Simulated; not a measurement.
The numbers below are computed, except where a source is named.
Species: Pm+. Configuration: [Xe] 4f5 6s1.

Level of theory: Dirac Kohn-Sham, PBE, spin-unpolarised, spherical densities, finite nucleus; open shells are shared between the two j in proportion to 2j + 1; Fermi nuclear charge, rms radius 4.962 fm (a radial shooting solver on a logarithmic mesh with Libxc functionals).

Energy parts (hartree):
part                       energy
total                 -10026.3160
kinetic                10840.4625
electron-nucleus      -24517.5992
Hartree                 3880.3494
exchange-correlation    -229.5288

Orbitals (lengths in bohr, moments of r in powers of bohr; r(90%) holds 90 % of the orbital's charge):
| orbital | occ. | eigenvalue (hartree) | r(90%) |
|---|---|---|---|
| 1s1/2 | 2 | -1653.005 | 0.0419 |
| 2s1/2 | 2 | -268.8244 | 0.153 |
| 2p1/2 | 2 | -254.5940 | 0.136 |
| 2p3/2 | 4 | -234.0061 | 0.144 |
| 3s1/2 | 2 | -58.79267 | 0.382 |
| 3p1/2 | 2 | -52.68933 | 0.375 |
| 3p3/2 | 4 | -48.54935 | 0.393 |
| 3d3/2 | 4 | -37.93952 | 0.366 |
| 3d5/2 | 6 | -37.04234 | 0.371 |
| 4s1/2 | 2 | -11.86558 | 0.852 |
| 4p1/2 | 2 | -9.54318 | 0.885 |
| 4p3/2 | 4 | -8.63991 | 0.926 |
| 4d3/2 | 4 | -4.82025 | 1.03 |
| 4d5/2 | 6 | -4.65973 | 1.04 |
| 4f5/2 | 2.14286 | -0.30914 | 1.84 |
| 4f7/2 | 2.85714 | -0.29182 | 1.88 |
| 5s1/2 | 2 | -1.75905 | 2.08 |
| 5p1/2 | 2 | -1.13954 | 2.38 |
| 5p3/2 | 4 | -1.01919 | 2.52 |
| 5d3/2 | 0 | -0.27176 | 4.46 |
| 5d5/2 | 0 | -0.26367 | 4.57 |
| 6s1/2 | 1 | -0.30530 | 5.75 |
| 6p1/2 | 0 | -0.20165 | 7.12 |
| 6p3/2 | 0 | -0.19053 | 7.42 |

The highest occupied level is 4f7/2 at -7.941 eV. The density falls to 0.001 e/bohr^3 at r = 4.57 bohr. For comparison, the ionisation energy in NIST's Atomic Spectra Database is 10.94 eV (semi-empirical). In exact Kohn-Sham theory the highest level is minus the ionisation energy, but local and semilocal functionals leave it too shallow, through self-interaction and a potential that decays too fast; potentials with the right tail come closer. The electron density at the nucleus is 4.927e+05 e/bohr^3.

Beside tabulated values, note that spin-unpolarised runs miss the spin-polarisation part of the exchange energy of open shells.

The calculation behind this needed 0.21 s of wall time on one thread (processor not recorded).
